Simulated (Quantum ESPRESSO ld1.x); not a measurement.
ld1.x (Quantum ESPRESSO 7.5) input

```
 &input
    atom='Ge',
    iswitch=1,
    rel=1,
    dft='PZ',
    config='[Ar] 3d10 4s2 4p2 5s0 4d0',
    verbosity='high',
    prefix='ld1',
    max_out_wfc=37,
    file_charge='ld1.rho',
 /
```

Command: `OMP_NUM_THREADS=1 ld1.x < ld1.in > ld1.out`

Output (excerpt):

```
     Program LD1 v.7.5 starts

     --------------------------- All-electron run ----------------------------

     scalar relativistic calculation

     atomic number is 32.00
     dft =PZ   lsd =0 sic =0 latt =0  beta=0.20 tr2=1.0E-14
     Exchange-correlation= PZ
                           (   1   1   0   0   0   0   0)
     mesh =2009 r(mesh) =  99.31177 a.u. xmin = -8.00 dx = 0.00800
     1 Ry =  13.60569312 eV, c = 137.03599908

     n l     nl                  e(Ry)          e(Ha)          e(eV)
     1 0     1S 1( 2.00)    -804.161278470    -402.080639235 -10941.1715763
     2 0     2S 1( 2.00)    -100.652889059     -50.326444529  -1369.4523205
     2 1     2P 1( 6.00)     -88.055843904     -44.027921952  -1198.0607898
     3 0     3S 1( 2.00)     -12.328186457      -6.164093229   -167.7335217
     3 1     3P 1( 6.00)      -8.480259663      -4.240129831   -115.3798106
     3 2     3D 1(10.00)      -2.172136130      -1.086068065    -29.5534176
     4 0     4S 1( 2.00)      -0.878253712      -0.439126856    -11.9492505
     4 1     4P 1( 2.00)      -0.297843636      -0.148921818     -4.0523691
     5 0     5S 1( 0.00)      -0.033115838      -0.016557919     -0.4505639
     4 2     4D 1( 0.00)       0.000608345       0.000304172      0.0082770

     final scf error:  2.3E-15 reached in  34 iterations

     Etot =   -4191.792832 Ry,   -2095.896416 Ha,  -57032.246902 eV

     Ekin =    4266.125177 Ry,    2133.062589 Ha,   58043.589987 eV
     Encl =  -10108.780759 Ry,   -5054.390380 Ha, -137536.968855 eV
     Eh   =    1803.889174 Ry,     901.944587 Ha,   24543.162536 eV
     Exc  =    -153.026424 Ry,     -76.513212 Ha,   -2082.030569 eV

     normalization and overlap integrals

     s(1S/1S) =  1.000000  <r> =   0.0471  <r2> =    0.0030  r(max) =   0.0308
     s(1S/2S) = -0.004978
     s(1S/3S) = -0.001879
     s(1S/4S) = -0.000538
     s(1S/5S) = -0.000139
     s(2S/2S) =  1.000000  <r> =   0.2104  <r2> =    0.0522  r(max) =   0.1759
     s(2S/3S) = -0.001101
     s(2S/4S) = -0.000308
     s(2S/5S) = -0.000080
     s(2P/2P) =  1.000000  <r> =   0.1839  <r2> =    0.0414  r(max) =   0.1417
     s(2P/3P) = -0.000885
     s(2P/4P) = -0.000182
     s(3S/3S) =  1.000000  <r> =   0.6254  <r2> =    0.4515  r(max) =   0.5435
     s(3S/4S) = -0.000182
     s(3S/5S) = -0.000047
     s(3P/3P) =  1.000000  <r> =   0.6478  <r2> =    0.4946  r(max) =   0.5435
     s(3P/4P) = -0.000115
     s(3D/3D) =  1.000000  <r> =   0.7371  <r2> =    0.6985  r(max) =   0.5017
     s(4S/4S) =  1.000000  <r> =   2.1065  <r2> =    5.1396  r(max) =   1.7337
     s(4S/5S) = -0.000018
     s(4P/4P) =  1.000000  <r> =   2.8791  <r2> =    9.9061  r(max) =   2.2040
     s(5S/5S) =  1.000000  <r> =   7.9675  <r2> =   75.0855  r(max) =   6.2856
     s(4D/4D) =  0.000000  <r> =   0.0000  <r2> =    0.0000  r(max) =  99.3118

     ------------------------ End of All-electron run ------------------------
```

Run on one thread of a shared host, so times are rough (Intel(R) Xeon(R) Processor @ 2.60GHz): 0.91 s of CPU time, 0.93 s wall, 34 iterations on 2009 mesh points.
